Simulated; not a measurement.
Rh(C5H4Cl)(CO)2 (C₇H₄ClO₂Rh). Charge 0, multiplicity 1. Geometry PBE-D4/def2-SVP, basis def2-TZVP.

```xyz
15

Rh   -0.6172    0.0267   -0.5947
C     0.1088   -0.4701    1.4995
Cl   -0.8501   -1.1526    2.7678
C     0.3453    0.9444    1.3202
C     1.2500    1.0590    0.2319
C     1.6105   -0.2767   -0.2164
C     0.9396   -1.2304    0.5978
H    -0.1061    1.7496    1.9090
H     1.6357    1.9969   -0.1857
H     2.3161   -0.5077   -1.0237
H     1.0107   -2.3220    0.5553
C    -0.7981    0.5196   -2.3717
O    -0.8965    0.8323   -3.4876
C    -2.4133   -0.4363   -0.5305
O    -3.5354   -0.7327   -0.4711
```

| run | HOMO (eV) | LUMO (eV) |
| --- | --- | --- |
| A | -5.37 | -2.54 |
| B | -7.07 | -0.34 |
| C | -6.30 | -1.54 |
| D | -5.53 | -2.43 |
| E | -5.43 | -2.25 |

In the def2 sets Rh takes a core potential; there is no spin–orbit coupling.

Task: The runs used B97M-V, BHLYP, PBE, PBE0, r2SCAN. Estimate which is which.

Result: A PBE (0 % exact exchange); B BHLYP (50 % exact exchange); C PBE0 (25 % exact exchange); D r2SCAN (0 % exact exchange); E B97M-V (0 % exact exchange). Exact exchange lowers occupied and raises empty levels; among semilocal functionals meta-GGAs tend to open the gap a little, and such runs are hard to tell apart. The gap grows from 2.83 eV (PBE) to 6.72 eV (BHLYP).

Cost: 5 timed runs behind this (inputs of 15 atoms) took 7.5 to 42 s of wall time each (median 17 s), on 4 threads of Arm Neoverse V1. Among them: PBE-D4/def2-TZVP single point, 7.5 s; B97M-V/def2-TZVP single point, 42 s. Launch command: `dft run in.yaml --threads 4 --pin off --events-out ev --progress --plain --max-ram 9574MiB`. Each time covers all that its run computed. The hosts were shared, and the program was a development build.
